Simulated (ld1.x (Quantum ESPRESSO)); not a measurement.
**antimony TM: all-electron and pseudo phase curves**

| Quantity | Value |
| --- | --- |
| Element | antimony (Sb) |
| Generator | ld1.x (Quantum ESPRESSO) 7.5 |
| Type | norm-conserving Troullier–Martins (Kleinman–Bylander form) |
| Functional | PBEsol |
| Relativity | scalar-relativistic |
| Frozen core | [Ar] 3d10 |
| Valence charge | 23 |
| Reference configuration | 4s2 4p6 4d10 5s2 5p3 |
| Partial waves | 4s (bound): rc 0.40 bohr; 4d (bound): rc 0.98 bohr; 4f channel at 0.15 Ry: rc 1.00 bohr; 4p (bound): rc 0.85 bohr |
| Local potential | the p channel |
| Core correction | Bessel-smoothed model core, default radius (core density twice the valence density) |

Occupied shells without a wave of their own: 5p, 5s. They enter only through the test configuration that unscreens the potential, and ld1.x also counts them in the model core charge.

The phase is arctan(r·u′/u) with u = r·R(r), unwrapped; energies in Ry, scanned from -13 to 5 Ry. A pole is an energy at which the radial function vanishes at the test radius. The pseudo phase is shifted by a multiple of π to meet the all-electron one at the reference energy, and phase errors are pseudo minus all-electron; the curves can meet again beyond the range given. Levels narrower than the energy grid can be missing from the lists of poles.

```tsv
channel	radius (bohr)	reference energy (Ry)	poles, all-electron	poles, pseudo	unbroken range about the reference energy with phases within 0.05 rad	phase error 1 Ry above the reference energy (rad)
s	1.10	-10.92	-6.59	-6.56	the whole range	+0.001
p	1.10	-7.47	-2.09	-2.16	the whole range	-0.000
d	1.10	-2.46	4.50	4.38	the whole range	-0.000
f	1.10	0.15	none	none	the whole range	+0.000
```

A Bessel basis up to 400 Ry misses an occupied level by 1.30 Ry, so cutoffs and ghosts were not judged. ld1.x takes every shell without a wave as core, so the model core holds the 5p, 5s electrons as well and exchange and correlation see them twice. This cancels in the reference configuration, but the file is broken for other ones, and its errors say nothing about a proper core correction.

Phases in the p channel:

```csv
E (Ry),all-electron,pseudo
-13.00,1.011,1.008
-12.52,0.955,0.952
-12.04,0.884,0.880
-11.56,0.791,0.787
-11.08,0.667,0.662
-10.60,0.498,0.493
-10.12,0.271,0.265
-9.64,-0.015,-0.020
-9.16,-0.328,-0.332
-8.68,-0.614,-0.616
-8.20,-0.841,-0.841
-7.72,-1.009,-1.010
-7.24,-1.134,-1.134
-6.76,-1.227,-1.227
-6.28,-1.298,-1.298
-5.80,-1.354,-1.355
-5.32,-1.400,-1.401
-4.84,-1.437,-1.438
-4.36,-1.469,-1.470
-3.88,-1.496,-1.497
-3.40,-1.519,-1.521
-2.92,-1.540,-1.542
-2.44,-1.558,-1.561
-1.96,-1.575,-1.578
-1.48,-1.590,-1.593
-1.00,-1.605,-1.608
-0.52,-1.618,-1.621
-0.04,-1.630,-1.634
0.44,-1.642,-1.646
0.92,-1.653,-1.658
1.40,-1.664,-1.669
1.88,-1.674,-1.680
2.36,-1.685,-1.691
2.84,-1.695,-1.702
3.32,-1.705,-1.713
3.80,-1.715,-1.724
4.28,-1.725,-1.735
4.76,-1.736,-1.747
```

Cost: the calculation behind this took 16 s (wall time) on one thread (processor not recorded).
